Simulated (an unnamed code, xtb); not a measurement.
# CH3F2Si−: 3 structures ranked

3 gas-phase structures of CH3F2Si−, found in a search over its isomers (lower ones may exist). Each was relaxed with GFN2-xTB; where two conformers were screened, the lower at r2SCAN-D4/def2-SVPD is listed:

A. `F[CH-][SiH2]F`, a singlet
B. `C[Si-](F)F`, a singlet
C. `[CH2-][SiH](F)F`, a singlet

Q: Which do you expect lowest at r2SCAN-D4/def2-SVPD, and how would the others follow?

A: Calculated order at r2SCAN-D4/def2-SVPD: B (0.0), C (10.6), A (78.2) kcal/mol.

Energies above the lowest of each column, in kcal/mol; the last columns are at PBE0-D3(BJ)/def2-SVPD geometries and were run for some of them only (a dash: not run or not comparable):

```csv
structure,GFN2-xTB,HF/STO-3G,r2SCAN-D4/def2-SVPD,PBE0-D3(BJ)/def2-SVPD,CCSD(T)/def2-SVPD + ΔMP2/def2-TZVPPD
B,4.8,0.0,0.0,0.0,0.0
C,0.0,44.7,10.6,10.9,5.9
A,33.5,68.7,78.2,–,–
```

CCSD(T)/def2-SVPD + ΔMP2/def2-TZVPPD puts B lowest of those it was run on; GFN2-xTB picks C. Flexible structures stand in one conformer each, not always the lowest. Frequencies (PBE0-D3(BJ)/def2-SVPD) were run for B, C alone. The ΔMP2 step shifts differences by up to 5.2 kcal/mol, which makes them less sure. ΔMP2 is the change of the MP2 energy from the smaller to the larger basis.

Programs: unnamed code, xtb 6.7.1.

Wall-clock times with 7 atoms in the input: unnamed code (14 runs), 0.08 to 44 s each. They ran on 2 threads of Intel Xeon Platinum 8488C (Sapphire Rapids). The times give a sense of scale. The hosts were shared, and the unnamed code was a development build.
